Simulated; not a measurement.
`C#C[O][Zn][CH3]` + `CN(C)C=O` → `[CH3][Zn][N](C)C` + `C#COC=O`  (formal exchange of groups at a Zn–O bond)

Calculated with an electronic-structure code (gas phase, PBE0-D4/def2-TZVP geometries, no zero-point term in ΔE). CCSD(T)/CBS is the MP2 limit (def2-TZVPP, def2-QZVPP) plus CCSD(T) − MP2 in def2-TZVPP, frozen cores. This one scheme is used for every species. Functionals use def2-TZVPP. HSE06 is defined as in plane-wave codes. Scalar relativity is left out up to krypton. Each species was taken in one conformer, which may not be the lowest.

```json
{"level": "revPBE-D4", "ΔE (kJ/mol)": "134.1", "difference from CCSD(T)/CBS": "-0.9"}
{"level": "r2SCAN0-D4", "ΔE (kJ/mol)": "147.1", "difference from CCSD(T)/CBS": "12.1"}
{"level": "ωB97M-V", "ΔE (kJ/mol)": "135.6", "difference from CCSD(T)/CBS": "0.6"}
{"level": "revPBE", "ΔE (kJ/mol)": "134.9", "difference from CCSD(T)/CBS": "-0.1"}
{"level": "HSE06", "ΔE (kJ/mol)": "143.5", "difference from CCSD(T)/CBS": "8.5"}
{"level": "MP2/def2-SVP", "ΔE (kJ/mol)": "145.9", "difference from CCSD(T)/CBS": "10.9"}
{"level": "SCS-MP2/def2-TZVPP", "ΔE (kJ/mol)": "132.2", "difference from CCSD(T)/CBS": "-2.8"}
{"level": "HF/def2-QZVPP", "ΔE (kJ/mol)": "156.1", "difference from CCSD(T)/CBS": "21.1"}
{"level": "SCS-MP2/def2-QZVPP", "ΔE (kJ/mol)": "134.4", "difference from CCSD(T)/CBS": "-0.6"}
{"level": "MP2/CBS(def2)", "ΔE (kJ/mol)": "135.7", "difference from CCSD(T)/CBS": "0.7"}
{"level": "CCSD(T)/CBS", "ΔE (kJ/mol)": "135.0", "difference from CCSD(T)/CBS": "0"}
```

Largest T1 diagnostic among the species: 0.016.

From BLYP to BHLYP (50 % exact exchange), in def2-TZVPP and without D4, ΔE moves by +14.4 kJ/mol. At CCSD(T), def2-SVP lies +6.7 kJ/mol from the extrapolated value and def2-TZVPP −2.7 kJ/mol.

Wall-clock times of runs on species here (7 to 14 atoms): revPBE-D4/def2-TZVPP single point (4 runs), 1.6 to 5.5 s each on 2 to 4 threads; CCSD(T)/def2-SVP single point (2 runs), 4.5 to 8.1 s each on 2 to 4 threads; wB97M-V/def2-TZVPP single point (4 runs), 8 to 34 s each on 2 to 4 threads; PBE0-D4/def2-TZVP vibrational analysis (3 runs), 68 s to 2.3 min each on 2 to 4 threads, plus one NVIDIA H100 GPU for 2 of the runs. They ran on AMD EPYC 7R13 or Arm Neoverse V2 (where recorded). Some hosts and some GPUs were shared, and the program was a development build.
